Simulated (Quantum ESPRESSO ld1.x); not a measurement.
Input file for ld1.x (Quantum ESPRESSO 7.5):

```
 &input
    zed=100.0,
    iswitch=1,
    rel=2,
    dft='SLA-NOC',
    config='[Rn] 5f10 7s0 6d0 7p0 6f0',
    rel_dist='energy',
    verbosity='high',
    lsmall=.true.,
    prefix='ld1',
    max_out_wfc=37,
    file_charge='ld1.rho',
 /
```

It prints (banner and zero overlaps left out):

```
     Program LD1 v.7.5 starts

     --------------------------- All-electron run ----------------------------

     dirac relativistic calculation

     atomic number is100.00
     dft =SLA-NOC   lsd =0 sic =0 latt =0  beta=0.20 tr2=1.0E-14
     Exchange-correlation= SLA-NOC
                           (   1   0   0   0   0   0   0)
     mesh =2153 r(mesh) = 100.56757 a.u. xmin = -8.00 dx = 0.00800
     1 Ry =  13.60569312 eV, c = 137.03599908

     n l j   nl                  e(Ry)          e(Ha)          e(eV)
     Spin orbit split results
     1 0 0.5 1S 1( 2.00)  -10474.198928141   -5237.099464070-142508.7363255
     2 0 0.5 2S 1( 2.00)   -2023.637637209   -1011.818818604 -27532.9926840
     2 1 0.5 2P 1( 2.00)   -1955.758207084    -977.879103542 -26609.4459884
     2 1 1.5 2P 1( 4.00)   -1525.791341485    -762.895670742 -20759.4487620
     3 0 0.5 3S 1( 2.00)    -526.367120470    -263.183560235  -7161.5895112
     3 1 0.5 3P 1( 2.00)    -495.677705342    -247.838852671  -6744.0387468
     3 1 1.5 3P 1( 4.00)    -394.447713219    -197.223856609  -5366.7345391
     4 0 0.5 4S 1( 2.00)    -142.725026142     -71.362513071  -1941.8729067
     4 1 0.5 4P 1( 2.00)    -128.613421078     -64.306710539  -1749.8747387
     4 1 1.5 4P 1( 4.00)    -101.111956482     -50.555978241  -1375.6982510
     3 2 1.5 3D 1( 4.00)    -347.797381662    -173.898690831  -4732.0244439
     3 2 2.5 3D 1( 6.00)    -328.374583778    -164.187291889  -4467.7638163
     5 0 0.5 5S 1( 2.00)     -35.419938910     -17.709969455   -481.9128192
     5 1 0.5 5P 1( 2.00)     -29.605750677     -14.802875339   -402.8067584
     5 1 1.5 5P 1( 4.00)     -22.423447239     -11.211723620   -305.0865419
     4 2 1.5 4D 1( 4.00)     -79.286742622     -39.643371311  -1078.7510888
     4 2 2.5 4D 1( 6.00)     -74.414511906     -37.207255953  -1012.4610129
     6 0 0.5 6S 1( 2.00)      -7.594446397      -3.797223198   -103.3277071
     5 2 1.5 5D 1( 4.00)     -14.025560142      -7.012780071   -190.8274672
     5 2 2.5 5D 1( 6.00)     -12.960773639      -6.480386820   -176.3403088
     4 3 2.5 4F 1( 6.00)     -45.627452702     -22.813726351   -620.7931194
     4 3 3.5 4F 1( 8.00)     -44.273820638     -22.136910319   -602.3760170
     6 1 0.5 6P 1( 2.00)      -5.803218772      -2.901609386    -78.9568137
     6 1 1.5 6P 1( 4.00)      -4.570583393      -2.285291697    -62.1859550
     5 3 2.5 5F 1( 6.00)      -3.717017404      -1.858508702    -50.5725981
     5 3 3.5 5F 1( 4.00)      -3.555804486      -1.777902243    -48.3791846
     7 0 0.5 7S 1( 0.00)      -2.445090424      -1.222545212    -33.2671500
     6 2 1.5 6D 1( 0.00)      -2.569741431      -1.284870715    -34.9631133
     6 2 2.5 6D 1( 0.00)      -2.463126426      -1.231563213    -33.5125423
     7 1 0.5 7P 1( 0.00)      -1.976539213      -0.988269607    -26.8921860
     7 1 1.5 7P 1( 0.00)      -1.728912263      -0.864456132    -23.5230497
     6 3 2.5 6F 1( 0.00)      -1.115389253      -0.557694627    -15.1756439
     6 3 3.5 6F 1( 0.00)      -1.106625680      -0.553312840    -15.0564094
     Averaged results
     1 0     1S 1( 2.00)  -10474.198928141   -5237.099464070-142508.7363255
     2 0     2S 1( 2.00)   -2023.637637209   -1011.818818604 -27532.9926840
     2 1     2P 1( 6.00)   -1669.113630018    -834.556815009 -22709.4478374
     3 0     3S 1( 2.00)    -526.367120470    -263.183560235  -7161.5895112
     3 1     3P 1( 6.00)    -428.191043927    -214.095521963  -5825.8359417
     4 0     4S 1( 2.00)    -142.725026142     -71.362513071  -1941.8729067
     4 1     4P 1( 6.00)    -110.279111347     -55.139555673  -1500.4237469
     3 2     3D 1(10.00)    -336.143702931    -168.071851466  -4573.4680673
     5 0     5S 1( 2.00)     -35.419938910     -17.709969455   -481.9128192
     5 1     5P 1( 6.00)     -24.817548385     -12.408774193   -337.6599474
     4 2     4D 1(10.00)     -76.363404192     -38.181702096  -1038.9770433
     6 0     6S 1( 2.00)      -7.594446397      -3.797223198   -103.3277071
     5 2     5D 1(10.00)     -13.386688240      -6.693344120   -182.1351721
     4 3     4F 1(14.00)     -44.853948666     -22.426974333   -610.2690609
     6 1     6P 1( 6.00)      -4.981461853      -2.490730926    -67.7762413
     5 3     5F 1(10.00)      -3.624895737      -1.812447868    -49.3192190
     7 0     7S 1( 0.00)      -2.445090424      -1.222545212    -33.2671500
     6 2     6D 1( 0.00)      -2.505772428      -1.252886214    -34.0927707
     7 1     7P 1( 0.00)      -1.811454580      -0.905727290    -24.6460951
     6 3     6F 1( 0.00)      -1.110381497      -0.555190748    -15.1075099

     final scf error:  5.0E-15 reached in  30 iterations

     Etot =  -69784.678306 Ry,  -34892.339153 Ha, -949468.917719 eV

     Ekin =   90503.651839 Ry,   45251.825919 Ha, 1231364.913431 eV
     Encl = -184596.116328 Ry,  -92298.058164 Ha,-2511558.110460 eV
     Eh   =   25371.722082 Ry,   12685.861041 Ha,  345199.864654 eV
     Exc  =   -1063.935899 Ry,    -531.967949 Ha,  -14475.585344 eV

     normalization and overlap integrals

     s(1S/1S) =  1.000000  <r> =   0.0120  <r2> =    0.0002  r(max) =   0.0069
     LC norm =  0.84406065 + SC norm =  0.15593935 =  1.00000000
     s(2S/2S) =  1.000000  <r> =   0.0494  <r2> =    0.0030  r(max) =   0.0422
     LC norm =  0.96261963 + SC norm =  0.03738037 =  1.00000000
     s(2P/2P) =  1.000000  <r> =   0.0395  <r2> =    0.0020  r(max) =   0.0302
     LC norm =  0.96248817 + SC norm =  0.03751183 =  1.00000000
     s(2P/2P) =  1.000000  <r> =   0.0509  <r2> =    0.0032  r(max) =   0.0396
     LC norm =  0.96952134 + SC norm =  0.03047866 =  1.00000000
     s(3S/3S) =  1.000000  <r> =   0.1293  <r2> =    0.0193  r(max) =   0.1204
     LC norm =  0.98703184 + SC norm =  0.01296816 =  1.00000000
     s(3P/3P) =  1.000000  <r> =   0.1208  <r2> =    0.0172  r(max) =   0.1111
     LC norm =  0.98707447 + SC norm =  0.01292553 =  1.00000000
     s(3P/3P) =  1.000000  <r> =   0.1412  <r2> =    0.0232  r(max) =   0.1304
     LC norm =  0.98916054 + SC norm =  0.01083946 =  1.00000000
     s(4S/4S) =  1.000000  <r> =   0.2789  <r2> =    0.0880  r(max) =   0.2679
     LC norm =  0.99513690 + SC norm =  0.00486310 =  1.00000000
     s(4P/4P) =  1.000000  <r> =   0.2760  <r2> =    0.0869  r(max) =   0.2636
     LC norm =  0.99524330 + SC norm =  0.00475670 =  1.00000000
     s(4P/4P) =  1.000000  <r> =   0.3150  <r2> =    0.1128  r(max) =   0.2996
     LC norm =  0.99605253 + SC norm =  0.00394747 =  1.00000000
     s(3D/3D) =  1.000000  <r> =   0.1212  <r2> =    0.0172  r(max) =   0.1001
     LC norm =  0.98925707 + SC norm =  0.01074293 =  1.00000000
     s(3D/3D) =  1.000000  <r> =   0.1270  <r2> =    0.0188  r(max) =   0.1051
     LC norm =  0.98974541 + SC norm =  0.01025459 =  1.00000000
     s(5S/5S) =  1.000000  <r> =   0.5661  <r2> =    0.3587  r(max) =   0.5416
     LC norm =  0.99830065 + SC norm =  0.00169935 =  1.00000000
     s(5P/5P) =  1.000000  <r> =   0.5832  <r2> =    0.3824  r(max) =   0.5548
     LC norm =  0.99840762 + SC norm =  0.00159238 =  1.00000000
     s(5P/5P) =  1.000000  <r> =   0.6648  <r2> =    0.4964  r(max) =   0.6305
     LC norm =  0.99871363 + SC norm =  0.00128637 =  1.00000000
     s(4D/4D) =  1.000000  <r> =   0.3086  <r2> =    0.1097  r(max) =   0.2856
     LC norm =  0.99626580 + SC norm =  0.00373420 =  1.00000000
     s(4D/4D) =  1.000000  <r> =   0.3197  <r2> =    0.1175  r(max) =   0.2973
     LC norm =  0.99645002 + SC norm =  0.00354998 =  1.00000000
     s(6S/6S) =  1.000000  <r> =   1.2254  <r2> =    1.6751  r(max) =   1.1307
     LC norm =  0.99957024 + SC norm =  0.00042976 =  1.00000000
     s(5D/5D) =  1.000000  <r> =   0.7254  <r2> =    0.5975  r(max) =   0.6669
     LC norm =  0.99893091 + SC norm =  0.00106909 =  1.00000000
     s(5D/5D) =  1.000000  <r> =   0.7529  <r2> =    0.6436  r(max) =   0.6885
     LC norm =  0.99899780 + SC norm =  0.00100220 =  1.00000000
     s(4F/4F) =  1.000000  <r> =   0.3023  <r2> =    0.1062  r(max) =   0.2473
     LC norm =  0.99679083 + SC norm =  0.00320917 =  1.00000000
     s(4F/4F) =  1.000000  <r> =   0.3076  <r2> =    0.1098  r(max) =   0.2513
     LC norm =  0.99686654 + SC norm =  0.00313346 =  1.00000000
     s(6P/6P) =  1.000000  <r> =   1.3464  <r2> =    2.0309  r(max) =   1.2151
     LC norm =  0.99964657 + SC norm =  0.00035343 =  1.00000000
     s(6P/6P) =  1.000000  <r> =   1.5754  <r2> =    2.7763  r(max) =   1.4146
     LC norm =  0.99974203 + SC norm =  0.00025797 =  1.00000000
     s(5F/5F) =  1.000000  <r> =   1.0176  <r2> =    1.2360  r(max) =   0.8080
     LC norm =  0.99942932 + SC norm =  0.00057068 =  1.00000000
     s(5F/5F) =  1.000000  <r> =   1.0445  <r2> =    1.3042  r(max) =   0.8276
     LC norm =  0.99945493 + SC norm =  0.00054507 =  1.00000000
     s(7S/7S) =  1.000000  <r> =   2.7213  <r2> =    8.2025  r(max) =   2.5366
     LC norm =  0.99990302 + SC norm =  0.00009698 =  1.00000000
     s(6D/6D) =  1.000000  <r> =   2.0732  <r2> =    4.8492  r(max) =   1.7983
     LC norm =  0.99985710 + SC norm =  0.00014290 =  1.00000000
     s(6D/6D) =  1.000000  <r> =   2.1557  <r2> =    5.2361  r(max) =   1.8717
     LC norm =  0.99986785 + SC norm =  0.00013215 =  1.00000000
     s(7P/7P) =  1.000000  <r> =   3.0788  <r2> =   10.5249  r(max) =   2.8600
     LC norm =  0.99992135 + SC norm =  0.00007865 =  1.00000000
     s(7P/7P) =  1.000000  <r> =   3.4727  <r2> =   13.3952  r(max) =   3.2767
     LC norm =  0.99993456 + SC norm =  0.00006544 =  1.00000000
     s(6F/6F) =  1.000000  <r> =   3.9116  <r2> =   17.2273  r(max) =   3.4378
     LC norm =  0.99995543 + SC norm =  0.00004457 =  1.00000000
     s(6F/6F) =  1.000000  <r> =   3.9564  <r2> =   17.6201  r(max) =   3.4932
     LC norm =  0.99995536 + SC norm =  0.00004464 =  1.00000000

     LC charge = 95.07096783 + SC charge =  0.92903218 = 96.00000000

     ------------------------ End of All-electron run ------------------------
```

Run on one thread of a shared host, so times are rough (Intel(R) Xeon(R) Processor @ 2.60GHz): 0.9 s of CPU time, 0.92 s wall, 30 iterations on 2153 mesh points.
